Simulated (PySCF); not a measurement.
PySCF input for GeH, SMILES [GeH] (connectivity only; charge and spin as stated), charge +1, multiplicity 1, HF/def2-TZVPD. The structure is a stationary point at PBE0-D3(BJ)/def2-TZVPD. The multiplicity is an assumed one; other spin states were not compared.

```python
import numpy as np
from pyscf import gto, scf, dft, lo
from pyscf.data import radii
from pyscf.prop.polarizability import rks as pol

mol = gto.M(
    atom='''
    Ge    0.00000000    0.00000000   -0.04812468
    H     0.00000000    0.00000000    1.53998978
    ''',
    basis='def2-TZVPD',
    charge=1,
    spin=0,
    symmetry=True,
    symmetry_subgroup='C2v',
    max_memory=1600,
    verbose=4,
)
mf = scf.RHF(mol).density_fit(auxbasis='def2-universal-jkfit')
mf.conv_tol = 1e-10
mf.max_cycle = 100
mf.kernel()
mf.analyze()

# [left out here: the lines that compute and print the populations, bond orders and multipoles]
```

Log of the run:

```
PySCF version 2.14.0

[INPUT] verbose = 4
[INPUT] num. atoms = 2
[INPUT] num. electrons = 32
[INPUT] charge = 1
[INPUT] spin (= nelec alpha-beta = 2S) = 0
[INPUT] symmetry True subgroup C2v
[INPUT] Mole.unit = angstrom
[INPUT] Symbol           X                Y                Z      unit          X                Y                Z       unit  Magmom
[INPUT]  1 Ge     0.000000000000   0.000000000000  -0.048124680000 AA    0.000000000000   0.000000000000  -0.090942465032 Bohr   0.0
[INPUT]  2 H      0.000000000000   0.000000000000   1.539989780000 AA    0.000000000000   0.000000000000   2.910158918829 Bohr   0.0

nuclear repulsion = 10.662752072316
point group symmetry = Coov, use subgroup C2v
symmetry origin: [0.00000000e+00 0.00000000e+00 1.14528855e-09]
symmetry axis x: [1. 0. 0.]
symmetry axis y: [0. 1. 0.]
symmetry axis z: [0. 0. 1.]
num. orbitals of irrep A1 = 29
num. orbitals of irrep A2 = 6
num. orbitals of irrep B1 = 14
num. orbitals of irrep B2 = 14
number of shells = 23
number of NR pGTOs = 117
number of NR cGTOs = 63
basis = def2-TZVPD
ecp = {}


[settings echo left out]
init E= -2074.99731293719
HOMO (A1) = -0.250923281712036  LUMO (B2) = -0.05714207281535  gap/eV = 5.27306
cycle= 1 E= -2075.58879289638  delta_E= -0.591  |g|= 0.377  |ddm|= 1.12
HOMO (A1) = -0.66969658844268  LUMO (B2) = -0.291688501039209  gap/eV = 10.28612
cycle= 2 E= -2075.62176545564  delta_E= -0.033  |g|= 0.268  |ddm|= 0.559
HOMO (A1) = -0.654444135900382  LUMO (B2) = -0.266595050244151  gap/eV = 10.55391
cycle= 3 E= -2075.62657180949  delta_E= -0.00481  |g|= 0.0244  |ddm|= 0.184
HOMO (A1) = -0.645780073360161  LUMO (B1) = -0.250274348074344  gap/eV = 10.76226
cycle= 4 E= -2075.62693219159  delta_E= -0.00036  |g|= 0.00653  |ddm|= 0.123
HOMO (A1) = -0.645558808633321  LUMO (B1) = -0.249655605536597  gap/eV = 10.77307
cycle= 5 E= -2075.62695103092  delta_E= -1.88e-05  |g|= 0.000579  |ddm|= 0.027
HOMO (A1) = -0.645679544786879  LUMO (B1) = -0.249732763533612  gap/eV = 10.77426
cycle= 6 E= -2075.62695127119  delta_E= -2.4e-07  |g|= 9.7e-05  |ddm|= 0.00214
HOMO (A1) = -0.645698990139305  LUMO (B1) = -0.249753392363277  gap/eV = 10.77423
cycle= 7 E= -2075.62695127913  delta_E= -7.93e-09  |g|= 1.33e-05  |ddm|= 0.000614
HOMO (A1) = -0.645699181186592  LUMO (B1) = -0.249754351508509  gap/eV = 10.77421
cycle= 8 E= -2075.62695127929  delta_E= -1.61e-10  |g|= 1.71e-06  |ddm|= 6.22e-05
HOMO (A1) = -0.645698937430014  LUMO (B1) = -0.249754216830745  gap/eV = 10.77420
cycle= 9 E= -2075.62695127928  delta_E= 5e-12  |g|= 1.14e-07  |ddm|= 5.63e-06
HOMO (A1) = -0.645698924723868  LUMO (B1) = -0.249754202638017  gap/eV = 10.77420
Extra cycle  E= -2075.62695127929  delta_E= -5e-12  |g|= 3.12e-08  |ddm|= 3.75e-07
converged SCF energy = -2075.62695127929
**** SCF Summaries ****
Total Energy =                       -2075.626951279287368
Nuclear Repulsion Energy =              10.662752072315998
One-electron Energy =                -2906.276837675121897
Two-electron Energy =                  819.987134323518603
Two-electron Coulomb Energy =          897.585575628387801
DFT Exchange-Correlation Energy =      -77.598441304869198
HOMO-LUMO gap [eV] =                    10.774204675259716
Wave-function symmetry = A1
occupancy for each irrep:     A1   A2   B1   B2
                               9    1    3    3
**** MO energy ****
MO #1 (A1 #1), energy= -405.576959478215 occ= 2
MO #2 (A1 #2), energy= -52.4820500058753 occ= 2
MO #3 (B1 #1), energy= -46.5688348007101 occ= 2
MO #4 (B2 #1), energy= -46.5688348007102 occ= 2
MO #5 (A1 #3), energy= -46.5662001764936 occ= 2
MO #6 (A1 #4), energy= -7.52257282734685 occ= 2
MO #7 (B1 #2), energy= -5.4958113498212 occ= 2
MO #8 (B2 #2), energy= -5.49581134982121 occ= 2
MO #9 (A1 #5), energy= -5.48621580983674 occ= 2
MO #10 (A1 #6), energy= -1.97374889105026 occ= 2
MO #11 (A2 #1), energy= -1.97374889105028 occ= 2
MO #12 (B1 #3), energy= -1.9608015884787 occ= 2
MO #13 (B2 #3), energy= -1.9608015884787 occ= 2
MO #14 (A1 #7), energy= -1.95885796467826 occ= 2
MO #15 (A1 #8), energy= -0.914336240982791 occ= 2
MO #16 (A1 #9), energy= -0.645698924723868 occ= 2
MO #17 (B1 #4), energy= -0.249754202638017 occ= 0
MO #18 (B2 #4), energy= -0.249754202638016 occ= 0
MO #19 (A1 #10), energy= -0.0936384932947227 occ= 0
MO #20 (A1 #11), energy= -0.0689032877779434 occ= 0
MO #21 (A1 #12), energy= -0.0254715923308053 occ= 0
MO #22 (A2 #2), energy= -0.0254715923308075 occ= 0
MO #23 (B1 #5), energy= -0.0245979663723879 occ= 0
MO #24 (B2 #5), energy= -0.0245979663723888 occ= 0
MO #25 (A1 #13), energy= 0.0276357069167101 occ= 0
MO #26 (A1 #14), energy= 0.0719603258939125 occ= 0
MO #27 (B1 #6), energy= 0.131937671684109 occ= 0
MO #28 (B2 #6), energy= 0.131937671684115 occ= 0
MO #29 (A1 #15), energy= 0.212510145868806 occ= 0
MO #30 (A2 #3), energy= 0.212510145868808 occ= 0
MO #31 (B1 #7), energy= 0.213828721340264 occ= 0
MO #32 (B2 #7), energy= 0.213828721340268 occ= 0
MO #33 (A1 #16), energy= 0.242093752106498 occ= 0
MO #34 (B1 #8), energy= 0.255574043746205 occ= 0
MO #35 (B2 #8), energy= 0.255574043746214 occ= 0
MO #36 (A1 #17), energy= 0.301114200912331 occ= 0
MO #37 (A1 #18), energy= 0.47783670331005 occ= 0
MO #38 (A1 #19), energy= 0.525288998951792 occ= 0
MO #39 (B1 #9), energy= 0.920373652662128 occ= 0
MO #40 (B2 #9), energy= 0.920373652662132 occ= 0
MO #41 (A1 #20), energy= 0.926608759701693 occ= 0
MO #42 (A2 #4), energy= 0.926608759701679 occ= 0
MO #43 (B1 #10), energy= 0.938274455518847 occ= 0
MO #44 (B2 #10), energy= 0.938274455518846 occ= 0
MO #45 (A1 #21), energy= 0.957848618178205 occ= 0
MO #46 (A2 #5), energy= 0.957848618178194 occ= 0
MO #47 (B1 #11), energy= 1.01084618771663 occ= 0
MO #48 (B2 #11), energy= 1.01084618771663 occ= 0
MO #49 (A1 #22), energy= 1.01185656555836 occ= 0
MO #50 (A1 #23), energy= 1.17439614118724 occ= 0
MO #51 (B1 #12), energy= 1.83875413727406 occ= 0
MO #52 (B2 #12), energy= 1.83875413727406 occ= 0
MO #53 (A1 #24), energy= 2.36973515960712 occ= 0
MO #54 (A1 #25), energy= 2.63994325698708 occ= 0
MO #55 (A1 #26), energy= 2.74117653903197 occ= 0
MO #56 (A2 #6), energy= 2.74117653903201 occ= 0
MO #57 (B1 #13), energy= 2.77880877170256 occ= 0
MO #58 (B2 #13), energy= 2.77880877170256 occ= 0
MO #59 (A1 #27), energy= 2.93779711101117 occ= 0
MO #60 (B1 #14), energy= 3.89440273923691 occ= 0
MO #61 (B2 #14), energy= 3.8944027392369 occ= 0
MO #62 (A1 #28), energy= 4.3224616301581 occ= 0
MO #63 (A1 #29), energy= 5.41388265833403 occ= 0
 ** Mulliken pop on meta-lowdin orthogonal AOs  **
 ** Mulliken pop  **
pop of  0 Ge 1s           1.99998
pop of  0 Ge 2s           1.99981
pop of  0 Ge 3s           1.99916
pop of  0 Ge 4s           1.84397
pop of  0 Ge 5s           0.00475
pop of  0 Ge 6s           0.00140
pop of  0 Ge 7s           0.00021
pop of  0 Ge 2px          1.99997
pop of  0 Ge 2py          1.99997
pop of  0 Ge 2pz          1.99997
pop of  0 Ge 3px          1.99978
pop of  0 Ge 3py          1.99978
pop of  0 Ge 3pz          1.99990
pop of  0 Ge 4px          0.00008
pop of  0 Ge 4py          0.00008
pop of  0 Ge 4pz          1.07827
pop of  0 Ge 5px          0.00006
pop of  0 Ge 5py          0.00006
pop of  0 Ge 5pz          0.01223
pop of  0 Ge 6px          0.00012
pop of  0 Ge 6py          0.00012
pop of  0 Ge 6pz          0.00080
pop of  0 Ge 3dxy         1.99992
pop of  0 Ge 3dyz         1.99992
pop of  0 Ge 3dz^2        1.99976
pop of  0 Ge 3dxz         1.99992
pop of  0 Ge 3dx2-y2      1.99992
pop of  0 Ge 4dxy         0.00003
pop of  0 Ge 4dyz         0.00003
pop of  0 Ge 4dz^2        0.01014
pop of  0 Ge 4dxz         0.00003
pop of  0 Ge 4dx2-y2      0.00003
pop of  0 Ge 5dxy         0.00003
pop of  0 Ge 5dyz         0.00001
pop of  0 Ge 5dz^2        0.00594
pop of  0 Ge 5dxz         0.00001
pop of  0 Ge 5dx2-y2      0.00003
pop of  0 Ge 6dxy         0.00001
pop of  0 Ge 6dyz         0.00002
pop of  0 Ge 6dz^2        0.00012
pop of  0 Ge 6dxz         0.00002
pop of  0 Ge 6dx2-y2      0.00001
pop of  0 Ge 7dxy         0.00000
pop of  0 Ge 7dyz         0.00000
pop of  0 Ge 7dz^2        0.00010
pop of  0 Ge 7dxz         0.00000
pop of  0 Ge 7dx2-y2      0.00000
pop of  0 Ge 4f-3         0.00000
pop of  0 Ge 4f-2         0.00000
pop of  0 Ge 4f-1         0.00001
pop of  0 Ge 4f+0         0.00037
pop of  0 Ge 4f+1         0.00001
pop of  0 Ge 4f+2         0.00000
pop of  0 Ge 4f+3         0.00000
pop of  1 H 1s            1.02938
pop of  1 H 2s            0.00667
pop of  1 H 3s            0.00078
pop of  1 H 2px           0.00000
pop of  1 H 2py           0.00000
pop of  1 H 2pz           0.00617
pop of  1 H 3px           0.00001
pop of  1 H 3py           0.00001
pop of  1 H 3pz           0.00012
 [note: PySCF takes these on meta-Lowdin orbitals]
 ** Mulliken atomic charges  **
charge of    0Ge =      1.04314
charge of    1H =     -0.04314

WARN: System has nonzero charge 1; the dipole moment is origin-dependent.
Location of origin: [0. 0. 0.]

Dipole moment(X, Y, Z, Debye):  0.00000,  0.00000,  0.42281
Mulliken charges [0.932 0.068] spin [0. 0.]
lowdin charges [ 1.2298 -0.2298] spin [0. 0.]
meta_lowdin charges [ 1.0431 -0.0431] spin [0. 0.]
IAO charges [ 1.0791 -0.0791] spin [0. 0.]
bond order Ge1-H2: Mayer 0.815, Wiberg (Lowdin) 1.357
dipole / D [0.     0.     0.4228] traceless quadrupole (Buckingham) / D A [[ 1.9257  0.      0.    ]
 [ 0.      1.9257  0.    ]
 [ 0.      0.     -3.8513]]
ESP charges [0.978 0.022]
Isotropic polarizability 22.7123339631
Polarizability anisotropy 5.97248009204
```

The run converged.

Cost: very roughly 1.1 core-seconds.
